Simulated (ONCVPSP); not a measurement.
**What one change does to a pseudopotential (Po (Z = 84), ONCV)**

| Quantity | Value |
| --- | --- |
| Element | polonium |
| Generator | ONCVPSP 4.0.1 |
| Type | optimised norm-conserving Vanderbilt (ONCV) |
| Functional | PBE |
| Relativity | scalar-relativistic |
| Frozen core | [Xe] 4f14 |
| Valence charge | 16 |
| Reference configuration | 5d10 6s2 6p4 |
| Partial waves | 6s: rc 1.60 bohr, ncon 5, nbas 9, qcut 3.1 1/bohr, 1 projector; 6p: rc 2.45 bohr, ncon 4, nbas 8, qcut 2.8 1/bohr, 3 projectors, debl 2.5 Ha; 5d: rc 1.60 bohr, ncon 3, nbas 8, qcut 9.9 1/bohr, local |
| Local potential | the d channel |
| Core correction | Teter function fitted to the true core (icmod 2), fcfact 0.55 |

Change: p: ncon 5, nbas 9.

Cutoffs: the cutoffs (Ha) at which the residual kinetic energy of the hardest occupied pseudo-wave falls to 1 and 0.1 mHa per electron; they do not see the model core or the augmentation charge, which bear on the density cutoff. Errors are all-electron minus pseudo energies relative to the spin-unpolarised reference configuration.

Predict the effect on cutoff, ghosts and configuration errors.

The potential gets neither clearly harder nor softer (82 Ha and 94 Ha → 82 Ha and 94 Ha); both files keep a bound ghost (s); of the 4 tests that both files solve, the error grows in 1 and shrinks in 2 by more than 15 % and 0.3 meV (median size 30.2 → 20.5 meV).

```csv
quantity,base,changed
"cutoff, loose",82 Ha,82 Ha
"cutoff, tight",94 Ha,94 Ha
loose cutoff by channel,"s 82 Ha, p 9.4 Ha, d 30 Ha","s 82 Ha, p 15 Ha, d 30 Ha"
bound ghosts,s,s
GHOST(+) flags under 300 eV,p at 137.0 eV,p at 135.6 eV
"error for 5d10 6s2 6p3, meV [ΔE 9.21 eV]",-5.2,-4.7
"error for 5d10 6s2 6p2, meV [ΔE 26.21 eV]",-18,-14
"error for 5d10 6s2 6p1, meV [ΔE 51.71 eV]",-42,-27
"error for 5d9 6s2 6p5, meV [ΔE 29.35 eV]",-143,-175
s: phases at 1.62 bohr within 0.05 rad from the reference energy up to (Ha; the scan ends near 5),1.5,1.5
p: phases at 2.49 bohr within 0.05 rad from the reference energy up to (Ha; the scan ends near 5),to the end of the scan,to the end of the scan
d: phases at 1.62 bohr within 0.05 rad from the reference energy up to (Ha; the scan ends near 5),2.0,2.0
"rms error of d²Exc/dni dnj with the model core, mHa",0.70,0.67
```

 A true bound ghost makes a file unfit for plane-wave use even where its test errors are small: the radial tests pick states by their node count and pass the ghost by.

The phases are scanned on a grid, which can step over a narrow ghost, so a range of agreement may be shorter than given.

Time and hardware: of two timed runs behind this, the shorter needed 3.3 s of wall time and the longer 3.7 s, on one thread (processor not recorded).
